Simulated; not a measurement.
Isolated molecules relaxed with PBE0-D4/def2-TZVP; ΔE leaves out vibrations. CCSD(T)/CBS adds triple-zeta CCSD(T) − MP2 to the extrapolated MP2 energy (def2 sets, frozen cores). DFT in def2-TZVPP. One conformer a species, not always the lowest.

Consider the redistribution: `B[SiH](F)CC` + `C[Si](C)(C)F` → `B[Si](C)(C)F` + `CC[SiH](C)F`.

| level | ΔE (eV) |
| --- | --- |
| r2SCAN-D4 | 0.04 |
| PBE0-D4 | 0.03 |

What does CCSD(T)/CBS give? (An estimate is asked.)

The program gave: +0.03 eV. The listed levels differ from it by 0.01, 0.00 eV.

Largest T1 diagnostic among the species: 0.011.

CCSD(T)/CBS has its own doubt, a few kJ/mol and more with outer-core shells, so smaller differences from it don't rank the levels.

Wall-clock times of runs on species here: CCSD(T)/def2-TZVPP single point (4 runs), 75 s to 4.2 min each. They ran on 4 threads of various AMD EPYC and Arm Neoverse processors. Shared hosts; development build.
